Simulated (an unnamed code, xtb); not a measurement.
Relative energy of two isomers of C6H5ClS

Structure a: `Sc1cccc(Cl)c1`, a singlet. Structure b: `Sc1ccccc1Cl`, a singlet. Both are isolated molecules in the gas phase, relaxed with PBE0-D3(BJ)/def2-SVP; the shapes shown needn't be the lowest conformers.

a (Å):

```xyz
13

C     0.5923   -1.3784   -0.7098
C     1.8430   -0.7463   -0.7002
C     2.3891   -0.3074    0.5012
C     1.7127   -0.4845    1.7065
C     0.4704   -1.1141    1.6832
C    -0.0978   -1.5627    0.4929
Cl   -0.3964   -1.3496    3.1649
S    -0.0449   -1.9114   -2.2662
H    -1.1976   -2.4304   -1.7963
H     2.3867   -0.5995   -1.6361
H     3.3647    0.1844    0.5000
H     2.1342   -0.1431    2.6525
H    -1.0734   -2.0511    0.5183
```

b (Å):

```xyz
13

C     0.5826   -1.8315   -0.3739
C     1.0096   -0.6418   -0.9835
C     1.4895    0.4229   -0.2315
C     1.5557    0.3263    1.1581
C     1.1381   -0.8429    1.7837
C     0.6567   -1.9106    1.0269
Cl    0.1502   -3.3442    1.8678
S    -0.0063   -3.1145   -1.4228
H    -0.2801   -3.9901   -0.4331
H     0.9592   -0.5623   -2.0722
H     1.8140    1.3349   -0.7370
H     1.9315    1.1580    1.7573
H     1.1789   -0.9459    2.8694
```

Runs give these differences E(b) − E(a): GFN2-xTB +0.39 kcal/mol; HF/STO-3G +0.93 kcal/mol (at GFN2-xTB geometries); r2SCAN-D4/def2-SVP −0.51 kcal/mol (at GFN2-xTB geometries).

Q: Estimate E(b) − E(a) at the level CCSD(T)/def2-SVP + ΔMP2/def2-TZVPP.

A: Too close to call at this level: CCSD(T)/def2-SVP + ΔMP2/def2-TZVPP gives E(b) − E(a) = +0.01 kcal/mol.

The same difference at several levels:

| level | geometry | E(b) − E(a) (kcal/mol) | departure from the last row (kcal/mol) | job, with rough time for the two |
| --- | --- | --- | --- | --- |
| GFN2-xTB | GFN2-xTB | +0.39 | +0.38 | optimisation |
| HF/STO-3G | GFN2-xTB | +0.93 | +0.92 | single point, 0.38 s |
| r2SCAN-D4/def2-SVP | GFN2-xTB | −0.51 | −0.52 | single point, 3.8 s |
| PBE0-D3(BJ)/def2-SVP | PBE0-D3(BJ)/def2-SVP | −0.78 | −0.79 | optimisation, 20 s |
| HF/def2-SVP | PBE0-D3(BJ)/def2-SVP | +1.50 | +1.49 | part of the CCSD(T) run |
| MP2/def2-SVP | PBE0-D3(BJ)/def2-SVP | −0.22 | −0.22 | part of the CCSD(T) run |
| CCSD(T)/def2-SVP | PBE0-D3(BJ)/def2-SVP | +0.08 | +0.07 | single point |
| CCSD(T)/def2-SVP + ΔMP2/def2-TZVPP | PBE0-D3(BJ)/def2-SVP | +0.01 |  | single point, 61 s |

As drawn, both hold the same kinds of bond in the same numbers.

The largest departure from CCSD(T)/def2-SVP + ΔMP2/def2-TZVPP is that of HF/def2-SVP, 1.49 kcal/mol. The last row adds to CCSD(T) the change of the MP2 difference between the two basis sets, here −0.07 kcal/mol.

With thermal terms from frequencies at re-optimised GFN2-xTB minima (ideal gas, soft modes damped towards free rotors, one conformer each, 298.15 K, 1 atm): the zero-point term adds +0.04 kcal/mol; ΔH is +0.01 and ΔG +0.17 kcal/mol.

The correlated steps freeze 16 core orbitals. Run with the unnamed code, xtb 6.7.1; the last row on 4 threads of Arm Neoverse V2 on a shared host.
